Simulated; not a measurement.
Reactions of C2H10BNSi, SMILES `CB(C)[SiH2]N`.

Calculated with an electronic-structure code (gas phase, PBE0-D4/def2-TZVP geometries, no zero-point term in ΔE). CCSD(T)/CBS is the MP2 limit (def2-TZVPP, def2-QZVPP) plus CCSD(T) − MP2 in def2-TZVPP, frozen cores. DFT in def2-TZVPP. Scalar relativity is left out up to krypton. One conformer a species, not always the lowest.

```json
{"reaction": "`CB(C)[SiH2]N` + `C=C(F)S` → `CB(C)[SiH3]` + `N/C=C(/F)S`", "CCSD(T)/CBS(def2) (eV)": "0.87"}
{"reaction": "`CB(C)[SiH2]N` + `O[SiH2][NH][ZnH]` → `C[B](C)[ZnH]` + `N[SiH2]N[SiH2]O`", "CCSD(T)/CBS(def2) (eV)": "?"}
{"reaction": "`CB(C)[SiH2]N` + `C#CNCN` → `NCN[SiH2]N` + `C#CB(C)C`", "CCSD(T)/CBS(def2) (eV)": "-2.08"}
{"reaction": "`CB(C)[SiH2]N` + `C[NH][Al]([OH])[OH]` → `C[N](C)[Al]([OH])[OH]` + `CB[SiH2]N`", "CCSD(T)/CBS(def2) (eV)": "0.78"}
```

**Question.** Fill in the missing values. (Best estimate.)

**Answer.** The program gave: `CB(C)[SiH2]N` + `O[SiH2][NH][ZnH]` → `C[B](C)[ZnH]` + `N[SiH2]N[SiH2]O`: -0.24 eV.

Largest T1 diagnostic: 0.014, for `O[SiH2][NH][ZnH]`.

Wall times of runs on species here (7 to 15 atoms): PBE0-D4/def2-TZVPP single point (13 runs), 2 to 4.4 s each; CCSD(T)/def2-TZVPP single point (11 runs), 41 s to 9.4 min each. They ran on 2 to 4 threads of various Arm Neoverse and Intel Xeon processors (where recorded). Some hosts were shared, and the program was a development build.
